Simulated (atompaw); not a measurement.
# Building the PAW (atompaw) potential for Np (Z = 93) (PBEsol, scalar-relativistic).

neptunium (Np), PAW, made with atompaw 4.2.0.5 (PBEsol, scalar-relativistic). Core [Xe] 4f14 5d10, reference 5f4 6s2 6p6 6d1 7s0 7p0 (charge +2). Waves: 6s (bound): rc 2.60 bohr; 7s (bound, empty): rc 2.45 bohr; 6p (bound): rc 3.00 bohr; 7p (bound, empty): rc 3.00 bohr; 6d (bound): rc 3.00 bohr; 6d channel at -0.1 Ry: rc 3.00 bohr; 5f (bound): rc 3.00 bohr; 5f channel at -0.6 Ry: rc 1.60 bohr. Local part: troulliermartins scheme with l = 4 at 0 Ry, radius 2.30 bohr. Core correction: smooth core density matched at 2.30 bohr. Augmentation charge: besselshape compensation charge, radius 2.50 bohr; PAW radius 3.00 bohr; waves and projectors: custom polynom2 7 10 vanderbiltortho.

(1) Estimate the cutoffs (Ry, on a coarse ladder) from which the occupation-weighted sum of valence levels, in a spherical-Bessel basis at the reference potential, stays within 10 and 1 mRy of its value at 400 Ry.

(2) Does the potential have ghost states?

(3) Is the overlap operator S = 1 + Σ q|β⟩⟨β| positive definite (Bessel basis up to 400 Ry)?

Answers

(1) 25 Ry and 55 Ry.

(2) Ghost state, extra bound levels that the all-electron valence spectrum of the same l lacks: s at -40.2 eV. A true bound ghost makes a file unfit for plane-wave use. The logarithmic derivative shows an extra or strongly shifted pseudo pole above the reference energy (p near 0.18 Ry).

(3) Yes: its lowest eigenvalue is 0.79 (p channel).

The atompaw run behind this took 8.6 s (wall time) on one thread (processor not recorded).
